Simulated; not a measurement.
Ionisation of neutral plutonium, [Rn] 5f6 7s2, to [Rn] 5f6 7s1 as the strength of local exchange is varied. Calculated with a radial shooting solver on a logarithmic mesh with Libxc functionals: scalar-relativistic Kohn-Sham, Slater X-alpha exchange (alpha = 2/3 is LDA exchange), no correlation, spin-unpolarised, spherical densities, point nucleus.

alpha	E(Pu) (hartree)	exchange (hartree)	IE (eV)	-e of the level emptied (eV)	<r> of it (bohr)
0.66	-29541.7261	-461.5464	5.670	3.188 (7s)	4.192
0.667	-29546.6630	-466.5237	5.702	3.215 (7s)	4.185
0.819	-29654.0782	-575.0155	6.431	3.871 (7s)	4.029
0.847	-29673.9097	-595.0872	6.573	4.001 (7s)	4.000
0.861	-29683.8306	-605.1332	6.645	4.068 (7s)	3.986

NIST Atomic Spectra Database: 6.026 eV (measured). The Delta-SCF value meets it near alpha = 0.73. Spin polarisation and multiplet splitting are left out, so open shells lie too high by an amount that depends on their filling. Spin-orbit splitting is averaged out at the scalar-relativistic level.

Beside tabulated values, note that spin-unpolarised runs miss the spin-polarisation part of the exchange energy of open shells, and scalar-relativistic runs lack spin-orbit coupling.

Cost: 10 timed runs behind this needed 0.2 to 0.38 s of wall time each (median 0.21 s), on one thread (processor not recorded).
